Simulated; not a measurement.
Reactions of `[F][GeH2][F]`.

Gas-phase electronic energies from the program, PBE0-D4/def2-TZVP geometries. CCSD(T)/CBS adds triple-zeta CCSD(T) − MP2 to the extrapolated MP2 energy (def2 sets, frozen cores). This one scheme is used for every species. Functionals use def2-TZVPP. B3LYP here is the variant with VWN-RPA as its local correlation; programs differ in this. Elements past krypton have def2 core potentials. For Ge, Sn, Y outer-core shells are correlated without core-valence functions, which leaves a few kJ/mol of doubt a bond. Scalar relativity is left out up to krypton. One conformer a species, not always the lowest.

| reaction | CCSD(T)/CBS(def2) (eV) |
| --- | --- |
| `[F][GeH2][F]` + `C=CF` → `F/C=[CH]\[GeH2][F]` + H–F | 0.67 |
| `[F][GeH2][F]` + `NB[SiH2][SiH3]` → `[F][GeH2][SiH2][SiH3]` + `NBF` | -1.00 |
| `[F][GeH2][F]` + `[CH3][Y]([OH])[OH]` → `[CH3][GeH2][F]` + `[OH][Y]([OH])[F]` | -1.91 |
| `[F][GeH2][F]` + `N[SiH2][SiH2][SiH3]` → `[F][GeH2][SiH2][SiH3]` + `N[SiH2]F` | -1.13 |
| `[F][GeH2][F]` + `C#C[SiH2]O` → `[OH][GeH]([F])[F]` + `C#C[SiH3]` | 0.43 |
| `[F][GeH2][F]` + `C[O][SnH]([SH])[O]C` → `C[O][GeH]([F])[F]` + `C[O][SnH2][SH]` | -0.13 |
| `[F][GeH2][F]` + `BO` → `B[O][GeH2][F]` + H–F | ? |
| `[F][GeH2][F]` + GeH₄ → `[F][GeH2][GeH3]` + H–F | ? |
| `[F][GeH2][F]` + `C=CC(O)F` → `O[CH](F)[GeH2][F]` + `C=CF` | ? |

(1) Fill in the missing values. (An estimate is asked.)

Largest T1 diagnostic: 0.014, for `[OH][Y]([OH])[F]`.

## Answers

(1) Computed: `[F][GeH2][F]` + `BO` → `B[O][GeH2][F]` + H–F: +0.28 eV; `[F][GeH2][F]` + GeH₄ → `[F][GeH2][GeH3]` + H–F: +0.39 eV; `[F][GeH2][F]` + `C=CC(O)F` → `O[CH](F)[GeH2][F]` + `C=CF`: +1.67 eV.

Wall times of runs on species here (2 to 14 atoms): PBE0-D4/def2-TZVPP single point (24 runs), 0.15 to 9.5 s each on 2 to 4 threads, plus one NVIDIA H100 GPU for one of the runs; CCSD(T)/def2-TZVPP single point (24 runs), 0.25 s to 5.6 min each on 2 to 4 threads, plus one NVIDIA H100 GPU for 3 of the runs. They ran on various AMD EPYC, Arm Neoverse and Intel Xeon processors (where recorded). Some hosts and some GPUs were shared with other jobs. The program was a development build.
